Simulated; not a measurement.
Molecular dynamics, step by step

C2H3LiN (charge +1), singlet, PBE0-D4/def2-SVP. Settings (timestep in fs, temperature in K; T counts 15 degrees of freedom):

```yaml
hamiltonian: {xc: pbe0, dispersion: d4}
md: {n_steps: 30, timestep: 0.25, temperature: 500, ensemble: nve, seed: 865, initial_velocities: maxwell_boltzmann}
```

Start:

```xyz
7
angstrom
Li -0.5511 -0.6108 -3.3095
C 0.1708 0.1891 1.0253
C -0.0621 -0.0687 -0.3712
N -0.2477 -0.2737 -1.4847
H -0.1362 1.2093 1.2647
H -0.4071 -0.5142 1.6283
H 1.2332 0.0689 1.2470
```

| step | time (fs) | potential energy less the start (meV) | kinetic energy (meV) | T (K) |
| --- | --- | --- | --- | --- |
| 0 | 0.00 | 0.0 | 323.1 | 500 |
| 2 | 0.50 | 15.8 | 307.4 | 476 |
| 4 | 1.00 | 50.3 | 273.1 | 422 |
| 6 | 1.50 | 92.9 | 230.7 | 357 |
| 8 | 2.00 | 130.2 | 193.5 | 299 |
| 10 | 2.50 | 152.5 | 171.2 | 265 |
| 12 | 3.00 | 158.4 | 165.3 | 256 |
| 14 | 3.50 | 154.0 | 169.5 | 262 |
| 16 | 4.00 | 149.1 | 174.3 | 270 |
| 18 | 4.50 | 151.6 | 171.7 | 266 |
| 20 | 5.00 | 165.1 | 158.2 | 245 |
| 22 | 5.50 | 188.7 | 134.7 | 208 |
| 24 | 6.00 | 218.6 | 104.9 | 162 |
| 26 | 6.50 | 249.5 | 74.1 | 115 |
| 28 | 7.00 | 275.5 | 48.2 | 75 |
| 30 | 7.50 | 290.7 | 33.0 | 51 |

Step 8, positions (Å) and forces (eV/Å):

| atom | x | y | z | Fx | Fy | Fz |
| --- | --- | --- | --- | --- | --- | --- |
| Li1 | -0.550 | -0.614 | -3.311 | -0.004 | 0.004 | 0.003 |
| C2 | 0.156 | 0.191 | 1.020 | 1.720 | 2.233 | -0.434 |
| C3 | -0.052 | -0.075 | -0.374 | -0.075 | 0.560 | 1.622 |
| N4 | -0.251 | -0.270 | -1.482 | -0.209 | -0.380 | -1.799 |
| H5 | -0.102 | 1.246 | 1.339 | 0.034 | -0.956 | -0.558 |
| H6 | -0.330 | -0.503 | 1.621 | -1.500 | -1.588 | 1.302 |
| H7 | 1.227 | 0.045 | 1.247 | 0.032 | 0.128 | -0.137 |

Step 14, positions (Å) and forces (eV/Å):

| atom | x | y | z | Fx | Fy | Fz |
| --- | --- | --- | --- | --- | --- | --- |
| Li1 | -0.549 | -0.617 | -3.312 | -0.005 | 0.007 | 0.008 |
| C2 | 0.148 | 0.196 | 1.015 | 1.800 | 1.583 | 0.677 |
| C3 | -0.045 | -0.078 | -0.373 | -0.380 | 0.636 | 1.148 |
| N4 | -0.255 | -0.267 | -1.483 | -0.085 | -0.358 | -1.443 |
| H5 | -0.077 | 1.253 | 1.383 | -0.069 | -1.168 | -0.828 |
| H6 | -0.305 | -0.529 | 1.643 | -1.163 | -0.921 | 0.671 |
| H7 | 1.223 | 0.029 | 1.245 | -0.097 | 0.222 | -0.234 |

Step 20, positions (Å) and forces (eV/Å):

```csv
atom,x,y,z,Fx,Fy,Fz
Li1,-0.548,-0.620,-3.313,-0.008,0.008,0.003
C2,0.143,0.203,1.011,1.373,-0.429,2.027
C3,-0.039,-0.080,-0.369,-0.761,0.601,0.101
N4,-0.258,-0.266,-1.486,0.137,-0.249,-0.536
H5,-0.052,1.236,1.409,-0.291,-0.662,-0.801
H6,-0.305,-0.574,1.679,-0.370,0.487,-0.567
H7,1.218,0.019,1.237,-0.080,0.244,-0.227
```

Last step (30):

```xyz
7
angstrom
Li -0.5462 -0.6246 -3.3145
C 0.1402 0.2126 1.0132
C -0.0312 -0.0811 -0.3646
N -0.2625 -0.2633 -1.4920
H -0.0292 1.1884 1.4192
H -0.3180 -0.6179 1.7059
H 1.2069 0.0121 1.2153
```

Hardware: 2 CPU threads of an Arm Neoverse V2, shared host. Wall time about 28 s.
